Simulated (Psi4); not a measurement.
Input for Psi4:
```
memory 2 GB

molecule {
0 1
C    -0.00164658    0.86387943    0.01427651
C     0.74902842   -0.43063952    0.00048003
C    -0.74738184   -0.43323991   -0.01475654
H    -0.01194048    1.44007117    0.92692109
H     0.00639391    1.46994805   -0.87882997
H     1.27073624   -0.71037648   -0.90206703
H     1.25240186   -0.74025335    0.90368403
H    -1.26796296   -0.74463313    0.87802147
H    -1.24962857   -0.71475626   -0.92772959
}

set {
  basis aug-cc-pvdz
  scf_type pk
  puream true
  d_convergence 1e-8
  dft_radial_points 99
  dft_spherical_points 590
}

energy('pbe')
print_variables()
```

Task: What does this run give for the dipole moment, total energy, nuclear repulsion energy, number of basis functions?

Result: 
| Quantity | Value |
|---|---|
| dipole moment | 0.00 D |
| total energy | -117.734926 Ha |
| nuclear repulsion energy | 76.1501 Eh |
| number of basis functions | 123 |

Task: Roughly what does it cost on one core?

Result: about 30 core-seconds (a rough figure).
